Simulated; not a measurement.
Reactions of C2H7ClSi2 (`[SiH3]C1(Cl)C[SiH2]1`).

Calculated with an electronic-structure code (gas phase, PBE0-D4/def2-TZVP geometries, no zero-point term in ΔE). CCSD(T)/CBS is the MP2 limit (def2-TZVPP, def2-QZVPP) plus CCSD(T) − MP2 in def2-TZVPP, frozen cores. This one scheme is used for every species. DFT in def2-TZVPP. def2 core potentials past Kr. For Br, Ga, Te outer-core shells are correlated without core-valence functions, which leaves a few kJ/mol of doubt a bond. Scalar relativity is left out up to krypton. Each species was taken in one conformer, which may not be the lowest.

```tsv
reaction	ωB97X-V (eV)	CCSD(T)/CBS(def2) (eV)
`[SiH3]C1(Cl)C[SiH2]1` + H₂Te → `[SiH3][TeH]` + `ClC1C[SiH2]1`	-0.51	-0.51
`[SiH3]C1(Cl)C[SiH2]1` + HCl → `ClC1(Cl)C[SiH2]1` + SiH₄	0.75	0.82
`[SiH3]C1(Cl)C[SiH2]1` + `C[O][Ga]([OH])[Br]` → `C[O][Ga]([Br])[O][SiH3]` + `ClC1C[SiH2]1`	-0.93	-0.90
`[SiH3]C1(Cl)C[SiH2]1` + `CC(N)O` → `CC(O)N[SiH3]` + `ClC1C[SiH2]1`	-0.39	-0.34
`[SiH3]C1(Cl)C[SiH2]1` + `C[O][Zn][OH]` → `C[O][Zn][O][SiH3]` + `ClC1C[SiH2]1`	-1.03	-1.00
`[SiH3]C1(Cl)C[SiH2]1` + `OC(O)=S` → `OC(=S)O[SiH3]` + `ClC1C[SiH2]1`	-0.90	-0.88
`[SiH3]C1(Cl)C[SiH2]1` + `OB[SiH3]` → `[SiH3]BO[SiH3]` + `ClC1C[SiH2]1`	-0.75	-0.73
```

Largest T1 diagnostic: 0.017, for `C[O][Zn][OH]`.

Wall-clock times of runs on species here: PBE0-D4/def2-TZVP vibrational analysis (12 runs), 1.5 s to 9.2 min each. They ran on 2 to 4 threads of various AMD EPYC, Arm Neoverse and Intel Xeon processors (where recorded), plus one NVIDIA H100 GPU for 2 of the runs. Some shared hosts and GPUs; development build.
